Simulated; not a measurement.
An input meant for SeOF2⁻ (charge -1, doublet).

```yaml
crystal:
  periodic: [false, false, false]
  atoms:
    - {symbol: Se, position_ang: [0.078223, 0.003067, 0.588285]}
    - {symbol: O, position_ang: [1.534083, -0.031820, -0.075991]}
    - {symbol: F, position_ang: [-0.779900, 1.303881, -0.266367]}
    - {symbol: F, position_ang: [-0.832396, -1.275129, -0.245927]}
basis:
  gaussian: {orbitals: x2c-TZVPPall}
total_charge: -1
magnetization: {spin_polarized: true, initial_magnetization: 1}
hamiltonian: {xc: {name: LC-wPBE}, pseudopotentials: {relativity: none}}
charge: 1
output: {forces: true}
```

```sh
$ dft run in.yaml --threads 4 --pin off --events-out ev --progress --plain --max-ram 3916MiB
```

Shortened log:

```
Error: YAML parse error: error: line 13 column 1: unknown field `charge`, expected one of crystal, accuracy, basis, kpoints, hamiltonian, magnetization, projection, total_charge, correlation, batch, efield, external_charges, scf, relax, neb, saddle, md, ramp, phonons, dielectric, real_time, elastic, magnetic_configurations, gw, evaluate, workflow, output, checkpoint, execution
11 | magnetization: {spin_polarized: true, initial_magnetization: 1}
12 | hamiltonian: {xc: {name: LC-wPBE}, pseudopotentials: {relativity:…
13 | charge: 1
14 | output: {forces: true}
```

In this input the input holds a key that doesn't belong there (the charge goes under total_charge). The input was rejected before any iteration.

The run behind this (4 atoms in its input) lasted 0.05 s of wall time on 4 threads of Intel Xeon at 2.5 GHz. The host was shared with other jobs. The program was a development build.
